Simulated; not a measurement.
**Calibrating r2SCAN-D4/def2-TZVPP on N-containing molecules**

The vertical ionisation energy (cation less neutral) in eV of 8 N-containing molecules: x at r2SCAN-D4/def2-TZVPP, y at CCSD(T)/def2-TZVPP. Shapes, held fixed at every level: PBE0-D4/def2-TZVP. Flexible molecules stand in one conformer, not always the lowest. Programs: an electronic-structure code.

```
                                        molecule  x (eV)  y (eV)
                     C6H9N (2,5-dimethylpyrrole)    7.32    7.57
                     C6H13N (2-methylpiperidine)    8.02    8.36
                             C5H11N (piperidine)    8.10       ?
              C5H9N (1,2,3,6-tetrahydropyridine)    8.31    8.64
                   C4H12N2 (tert-butylhydrazine)    8.60    8.91
                           C5H11NO (pentanamide)    9.20    9.63
C3H6F3N (n-methyl-n-(2,2,2-trifluoroethyl)amine)    9.23    9.53
              C5H9NO (2-methoxyisobutyronitrile)   10.09   10.53
```

Task: Fit y = c + s·x to the known rows and predict y for C5H11N.

Result: 
1. Means of the 7 rows: x = 8.6814, y = 9.024.
2. Σ(Δx)² = 4.9895, Σ(Δx·Δy) = 5.2838, so the slope is 5.2838/4.9895 = 1.059.
3. Intercept: 9.024 − (1.059) × 8.6814 = -0.170. The largest residual of the fit is 0.075.
4. C5H11N: -0.170 + 1.059 × 8.10 = 8.41 eV.

CCSD(T)/def2-TZVPP gives 8.44 eV, so the prediction is off by -0.03 eV, within the largest residual. Uncorrected, r2SCAN-D4/def2-TZVPP misses C5H11N by -0.34 eV, and the other rows by 0.34 on average. The line removes about 90 % of this miss. Left out in turn, the other rows are missed by 0.04 eV on average, so much of the error is systematic among these molecules. Cations run unrestricted.

Wall times with 13 to 20 atoms in the input: r2SCAN-D4/def2-TZVPP single point (8 runs), 2.7 to 11 s each on 2 to 4 threads, plus one NVIDIA H100 GPU for 7 of the runs; CCSD(T)/def2-TZVPP single point (8 runs), 5.5 to 46 s each on one NVIDIA H100 GPU, with 2 threads. They ran on 2 to 4 threads of AMD EPYC 7R13 or Arm Neoverse V2, plus one NVIDIA H100 GPU for 15 of the runs. This isn't a like-for-like benchmark. The hosts and some GPUs were shared, so the times are rough. The program was a development build.
